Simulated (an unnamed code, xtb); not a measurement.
One start relaxed at several levels (xtb for GFN2-xTB, else the unnamed code in def2-TZVP; the unnamed code runs restricted): SeCl4, start shape: square pyramidal with the centre at the apex.

```xyz
5

Se     0.2235     0.4739     0.4988
Cl    -0.1582     1.3081    -1.4342
Cl    -1.8973     0.2156     0.3832
Cl     0.0464    -1.5451     1.1848
Cl     1.7855    -0.4526    -0.6326
```
Charge 0, spin multiplicity 1.

The start has about C4v symmetry, which a relaxation tends to keep; saddle points are then followed down their imaginary modes, and whether a run stops on one can hang on numerical noise. Bonds are judged by distance (1.2 times the sum of covalent radii, 1.32 for bridging hydrogen, 1.5 where pieces are held stiffly; atoms across a flat four-ring of two O, N, S or halogen bridges, and doubly bridged s-block atoms, are not joined).

```
level              first stationary point  lowering from it (kcal/mol)                                                   final structure  point group  Cl–Se bonds (Å)  lowest mode (cm⁻¹)  rough cost (core-s, shared machine)
-----------  ----------------------------  ---------------------------  ----------------------------------------------------------------  -----------  ---------------  ------------------  -----------------------------------
GFN2-xTB     first-order saddle, 52i cm⁻¹                          4.7  same bonds, four-coordinate with largest angles of 178° and 105°          C2v   2.122 to 2.327                  79                                    -
PBE0-D3(BJ)                           ___                          ___                                                               ___          C2v              ___                  92                                  300
```

Problem. Estimate the withheld PBE0-D3(BJ) entries.

Solution. 
- PBE0-D3(BJ), first stationary point: first-order saddle, 75i cm⁻¹
- PBE0-D3(BJ), lowering from it (kcal/mol): 10.5
- PBE0-D3(BJ), final structure: same bonds, four-coordinate with largest angles of 176° and 102°
- PBE0-D3(BJ), Cl–Se bonds (Å): 2.138 to 2.321
